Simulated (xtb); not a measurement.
H4Al2Br2O4, singlet, from a rough starting geometry (GFN-xTB shapes and energies of metal compounds can be far from the true ones); GFN2-xTB in xtb.

Input for xtb:
```
$ xtb mol.xyz --gfn 2 --opt vtight --json

# file mol.xyz
12

Al     1.59170164    -0.04589200     0.03745712
Al    -1.53775036     0.03083851     0.01167478
Br     0.04364834     1.86614936     0.01206922
O      2.19527847    -0.09005337     1.44141510
H      2.65115025    -0.01319973     2.33206824
O      2.19292259    -0.02189388    -1.54521017
H      2.54939686    -0.03108645    -2.40296830
Br    -0.05876226    -1.87420400    -0.08641491
O     -2.18569836     0.04974223     1.49730004
H     -2.56165498     0.04682281     2.35314225
O     -2.20051417     0.05018579    -1.48732911
H     -2.66984756     0.05290954    -2.31229791
```

Q: Write the output that xtb gives for this input, abridged.

A: 
```
   ID    Z sym.   atoms
    1   13 Al     1, 2
    2   35 Br     3, 8
    3    8 O      4, 6, 9, 11
    4    1 H      5, 7, 10, 12

           -------------------------------------------------
          |                Calculation Setup                |
           -------------------------------------------------

molecular fragmentation (1/2 indicates fragments):
111111111122
# atoms in fragment 1/2:    10     2
 fragment masses (1/2) :      264.79       17.01
CMA distance (Bohr)    :   5.421
constraining FC (au)   :  0.0500

           -------------------------------------------------
          |                 G F N 2 - x T B                 |
           -------------------------------------------------

          ...................................................
          :                      SETUP                      :
          :.................................................:
          :  # basis functions                  60          :
          :  # atomic orbitals                  56          :
          :  # shells                           24          :
          :  # electrons                        48          :
          :  max. iterations                   250          :
          :  Hamiltonian                  GFN2-xTB          :
          :  restarted?                      false          :
          :  GBSA solvation                  false          :
          :  PC potential                    false          :
          :  electronic temp.          300.0000000     K    :
          :  accuracy                    1.0000000          :
          :  -> integral cutoff          0.2500000E+02      :
          :  -> integral neglect         0.1000000E-07      :
          :  -> SCF convergence          0.1000000E-05 Eh   :
          :  -> wf. convergence          0.1000000E-03 e    :
          :  Broyden damping             0.4000000          :
          :  net charge                          0          :
          :  unpaired electrons                  0          :
          ...................................................

 iter      E             dE          RMSdq      gap      omega  full diag
   1    -29.0775550 -0.290776E+02  0.181E+01    8.05       0.0  T
   2    -29.1936777 -0.116123E+00  0.699E+00    7.19       1.0  T
   3    -29.2208826 -0.272049E-01  0.574E+00    6.60       1.0  T
   4    -29.2217735 -0.890869E-03  0.203E+00    6.35       1.0  T
   5    -29.2240416 -0.226812E-02  0.103E+00    6.70       1.0  T
   6    -29.2258211 -0.177950E-02  0.705E-01    6.48       1.0  T
   7    -29.2265350 -0.713942E-03  0.397E-01    6.51       1.0  T
   8    -29.2269218 -0.386751E-03  0.328E-01    6.60       1.0  T
   9    -29.2270993 -0.177523E-03  0.180E-01    6.58       1.0  T
  10    -29.2271406 -0.413130E-04  0.398E-02    6.55       1.0  T
  11    -29.2271512 -0.105829E-04  0.181E-02    6.56       1.6  T
  12    -29.2271517 -0.486822E-06  0.519E-03    6.56       5.6  T
  13    -29.2271517 -0.450387E-07  0.344E-03    6.56       8.4  T
  14    -29.2271518 -0.514444E-07  0.958E-04    6.56      30.1  T
  15    -29.2271518  0.295721E-09  0.795E-04    6.56      36.3  T

   *** convergence criteria satisfied after 15 iterations ***

         :::::::::::::::::::::::::::::::::::::::::::::::::::::
         ::                     SUMMARY                     ::
         :::::::::::::::::::::::::::::::::::::::::::::::::::::
         :: total energy             -29.047871079426 Eh    ::
         :: gradient norm              0.190196072099 Eh/a0 ::
         :: HOMO-LUMO gap              6.556829435106 eV    ::
         ::.................................................::
         :: SCC energy               -29.227112760638 Eh    ::
         :: -> isotropic ES            0.195390885721 Eh    ::
         :: -> anisotropic ES         -0.006742801342 Eh    ::
         :: -> anisotropic XC         -0.031129839021 Eh    ::
         :: -> dispersion             -0.011139131408 Eh    ::
[...]
 * total energy  :   -29.0616835 Eh     change       -0.1833183E-04 Eh
 * total energy  :   -29.0616966 Eh     change       -0.1310688E-04 Eh
 * total energy  :   -29.0617118 Eh     change       -0.1510292E-04 Eh
 * total energy  :   -29.0617250 Eh     change       -0.1321811E-04 Eh
 * total energy  :   -29.0617368 Eh     change       -0.1183871E-04 Eh
 * total energy  :   -29.0617444 Eh     change       -0.7597920E-05 Eh
 * total energy  :   -29.0617495 Eh     change       -0.5095925E-05 Eh
 * total energy  :   -29.0617538 Eh     change       -0.4293758E-05 Eh
 * total energy  :   -29.0617571 Eh     change       -0.3339720E-05 Eh
 * total energy  :   -29.0617578 Eh     change       -0.6360680E-06 Eh
 * total energy  :   -29.0617580 Eh     change       -0.2282038E-06 Eh
 * total energy  :   -29.0617581 Eh     change       -0.9073551E-07 Eh
   *** GEOMETRY OPTIMIZATION CONVERGED AFTER 17 ITERATIONS ***
         :: total energy             -29.061758090926 Eh    ::
[...]
        27                         -0.1095071              -2.9798
        28                         -0.0894502              -2.4341
        29                         -0.0689238              -1.8755
        30                         -0.0531332              -1.4458
        31                         -0.0201211              -0.5475
        32                         -0.0197246              -0.5367
        33                         -0.0051905              -0.1412
        34                         -0.0024605              -0.0670
        35                          0.0106277               0.2892
       ...                                ...                  ...
        56                          1.4564153              39.6311
      -------------------------------------------------------------
                  HL-Gap            0.2486496 Eh            6.7661 eV
             Fermi-level           -0.3081840 Eh           -8.3861 eV

     #   Z          covCN         q      C6AA      α(0)
     1  13 Al       3.423     0.452    91.545    19.497
     2  13 Al       3.423     0.452    91.545    19.497
     3  35 Br       1.574    -0.106   187.969    22.106
     4   8 O        1.542    -0.488    22.719     6.430
     5   1 H        0.807     0.315     0.677     1.292
     6   8 O        1.542    -0.488    22.724     6.431
     7   1 H        0.807     0.315     0.677     1.292
     8  35 Br       1.574    -0.106   187.965    22.106
     9   8 O        1.542    -0.488    22.720     6.430
    10   1 H        0.807     0.315     0.677     1.292
    11   8 O        1.542    -0.488    22.725     6.431
    12   1 H        0.807     0.315     0.677     1.292

 Mol. C6AA /au·bohr⁶  :       4613.249408
 Mol. C8AA /au·bohr⁸  :     245538.349921
 Mol. α(0) /au        :        114.095739

Wiberg/Mayer (AO) data.
largest (>0.10) Wiberg bond orders for each atom

 ---------------------------------------------------------------------------
     #   Z sym  total        # sym  WBO       # sym  WBO       # sym  WBO
 ---------------------------------------------------------------------------
     1  13 Al   4.037 --     4 O    1.319     6 O    1.319     3 Br   0.613
                             8 Br   0.613     2 Al   0.111
     2  13 Al   4.037 --     9 O    1.319    11 O    1.319     8 Br   0.613
                             3 Br   0.613     1 Al   0.111
     3  35 Br   1.425 --     1 Al   0.613     2 Al   0.613
     4   8 O    2.268 --     1 Al   1.319     5 H    0.865
     5   1 H    0.901 --     4 O    0.865
     6   8 O    2.267 --     1 Al   1.319     7 H    0.864
     7   1 H    0.901 --     6 O    0.864
     8  35 Br   1.425 --     2 Al   0.613     1 Al   0.613
     9   8 O    2.267 --     2 Al   1.319    10 H    0.865
    10   1 H    0.901 --     9 O    0.865
    11   8 O    2.267 --     2 Al   1.319    12 H    0.865
    12   1 H    0.901 --    11 O    0.865
 ---------------------------------------------------------------------------

Topologies differ in total number of bonds
Writing topology from bond orders to xtbtopo.mol

molecular dipole:
                 x           y           z       tot (Debye)
 q only:       -0.001       0.001       0.002
   full:       -0.002       0.002       0.013       0.034
molecular quadrupole (traceless):
                xx          xy          yy          xz          yz          zz
 q only:        1.552      -0.234      -9.543       0.089       0.203       7.991
  q+dip:        7.135      -0.765     -28.111       0.189       0.600      20.976
   full:       10.589      -0.803     -26.441       0.084       0.513      15.852

optimized geometry written to: xtbopt.xyz

           -------------------------------------------------
          | TOTAL ENERGY              -29.061758090926 Eh   |
          | GRADIENT NORM               0.000155878075 Eh/α |
          | HOMO-LUMO GAP               6.766100252342 eV   |
           -------------------------------------------------

normal termination of xtb
```
